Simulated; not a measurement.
B2+, configuration [He] 3d1 (not the ground configuration). All-electron calculation, Dirac Kohn-Sham, BP86, spin-unpolarised, spherical densities, point nucleus; open shells fill j = l - 1/2 first. Program: a radial shooting solver on a logarithmic mesh with Libxc functionals.

Normalised radial functions P(r) = r R(r) (large component), r in bohr:

r          2s1/2   2p1/2
0.02741   0.1335  0.0040
0.03429   0.1612  0.0062
0.04289   0.1929  0.0095
0.05366   0.2280  0.0144
0.06714   0.2656  0.0218
0.08399   0.3034  0.0328
0.1051    0.3380  0.0487
0.1315    0.3642  0.0717
0.1645    0.3748  0.1041
0.2058    0.3609  0.1485
0.2574    0.3128  0.2078
0.3221    0.2213  0.2838
0.4062    0.0756  0.3800
0.5081   -0.1113  0.4859
0.6357   -0.3274  0.5948
0.7953   -0.5423  0.6911
0.995    -0.7137  0.7540
1.245    -0.8014  0.7648
1.557    -0.7905  0.7210
1.948    -0.6732  0.6123
2.438    -0.4790  0.4498
3.05     -0.2742  0.2743
3.815    -0.1206  0.1325
4.773    -0.0383  0.0478
5.971    -0.0081  0.0119
7.471    -0.0010  0.0019
9.346    -0.0001  0.0002
11.69    0.0000  0.0000

2s1/2 (empty): eigenvalue -34.534 eV, 1 radial node at r = 0.447 bohr, <r> = 1.64 bohr, 90 % of the charge inside 2.54 bohr. 2p1/2 (empty): eigenvalue -29.051 eV, 0 radial nodes, <r> = 1.55 bohr, 90 % of the charge inside 2.54 bohr.

The run behind this took 0.07 s of wall time on one thread (processor not recorded).
